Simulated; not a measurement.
Geometry optimisation, RKS revPBE/cc-pVDZ.

input.yaml

```yaml
crystal:
  periodic: [false, false, false]
  atoms:
    - { symbol: Si, position_ang: [0.57944, 0.9786, 0.49144] }
    - { symbol: C, position_ang: [-0.15262, -0.34587, -0.59708] }
    - { symbol: Si, position_ang: [-0.5484, -1.26348, -2.23468] }
    - { symbol: C, position_ang: [-0.90077, -1.44918, -0.40539] }
    - { symbol: H, position_ang: [2.04035, 0.83798, 0.44285] }
    - { symbol: H, position_ang: [0.17612, 2.28119, -0.05432] }
    - { symbol: H, position_ang: [0.1268, 0.87673, 1.88487] }
    - { symbol: H, position_ang: [-1.32092, -1.91598, 0.4723] }
basis:
  gaussian: { orbitals: cc-pVDZ }
hamiltonian:
  xc: revpbe
relax:
  f_tol: 0.015
  max_steps: 40
output:
  orbitals: {}
```

Launched with:

```bash
$ dft run input.yaml --threads 1 --pin off --max-ram 2048MiB --backend cpu --events-out ev --progress --plain --runs-dir out
```

Question: Where does it end, and by what steps?

Answer: It converged. The force dipped under the threshold on the way, but the program's further checks kept it going. After 9 steps the energy has fallen by 0.092 eV; H8 moved furthest, 0.16 Å.

```
step  energy less start (eV)  largest force component (eV/Å)  accepted
   0                  0.0000                           0.838       yes
   1                 -0.0807                           0.291       yes
   2                 -0.0902                           0.055       yes
   3                 -0.0910                           0.025       yes
   4                 -0.0918                           0.043       yes
   5                 -0.0921                           0.013       yes
   6                 -0.0922                           0.020       yes
   7                 -0.0922                           0.025       yes
   8                 -0.0923                           0.020       yes
   9                 -0.0923                           0.008       yes
```

```xyz
8
Properties=species:S:1:pos:R:3
Si 0.595 0.990 0.492
C -0.158 -0.384 -0.558
Si -0.450 -1.275 -2.203
C -0.955 -1.483 -0.428
H 2.099 0.914 0.374
H 0.132 2.321 -0.051
H 0.206 0.885 1.951
H -1.468 -1.968 0.422
```

Whether the end is a true minimum wasn't checked by a vibrational analysis.

Run time: 29 s on 1 thread of Arm Neoverse V1 (shared host), peak memory 0.12 GiB.
